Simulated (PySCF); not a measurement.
**Finite-field polarisability of Te (tellurium, neutral)**

[Kr] 4d10 5s2 5p4, high-spin 3P determinant. Computed with PySCF 2.14 in def2-QZVPPD with the def2 core potential (28 electrons) (8s7p5d4f1g, 91 functions), with scalar relativity through the core potential. Frozen: 4s2 4p6 4d10. Energy changes in a uniform field (μhartree):

```csv
axis,F (au),HF,MP2,CCSD,CCSD(T)
x,0.0024,-103.255,-104.067,-103.713,-104.029
x,0.0048,-413.169,-416.428,-415.016,-416.282
y,0.0022,-103.433,-104.235,-103.412,-103.974
y,0.0044,-414.090,-417.318,-414.008,-416.268
```

By symmetry the remaining axis equals x.

Derive α along x at CCSD(T) from the two fields.

With ΔE = −αF²/2 − γF⁴/24, α = −(16 ΔE(F) − ΔE(2F))/(6F²) = 36.12 bohr³.

And the mean polarisability at each level?

The components xx, yy, zz at CCSD(T) are 36.12, 42.95, 36.12, the third axis being equal by symmetry to one of the two computed. Means: HF 38.14, MP2 38.44, CCSD 38.24, CCSD(T) 38.39 bohr³. Reference: 38 ± 4 bohr³ (recommended; Schwerdtfeger and Nagle, table of static dipole polarizabilities (2023 update)).
